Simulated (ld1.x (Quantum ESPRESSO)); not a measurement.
**Pseudopotential generation for Ag (Z = 47): TM, PBEsol, scalar-relativistic.**

```
Element                 : silver (Ag)
Generator               : ld1.x (Quantum ESPRESSO) 7.5
Type                    : norm-conserving Troullier–Martins (Kleinman–Bylander form)
Functional              : PBEsol
Relativity              : scalar-relativistic
Frozen core             : [Ar] 3d10
Valence charge          : 19
Reference configuration : 4s2 4p6 4d10 5s0.75 5p0 (charge +0.25)
Partial waves           : 4s (bound): rc 1.25 bohr; 4p (bound): rc 1.30 bohr; 4d (bound): rc 1.50 bohr
Local potential         : all-electron potential smoothed inside 0.95 bohr (lloc = -1)
Core correction         : none
```

Occupied shells without a wave of their own: 5s. They enter only through the test configuration that unscreens the potential.

All-electron outer shells of the reference configuration (PBEsol, scalar-relativistic, ld1.x):

```tsv
shell	level (eV)	outermost node (bohr)	outermost maximum (bohr)
3p	-559.11	0.15	0.32
3d	-360.38	–	0.27
4s	-96.88	0.44	0.82
4p	-60.44	0.44	0.87
4d	-9.37	0.43	1.04
5s	-6.03	1.11	2.46
5p	-1.90	1.25	3.49
```

**Question.** Does this generation succeed?

**Answer.** No. ld1.x (Quantum ESPRESSO) 7.5 stopped with "run_pseudo: Errors in PS-KS equation": the pseudo-atom solver did not find the valence states with the expected number of nodes, which is the usual sign of a ghost state. Before that it printed "Warning: n=2, l=0 expected 1 nodes, found 2".

Run time: the run behind this lasted 1.1 s of wall time on one thread (processor not recorded).
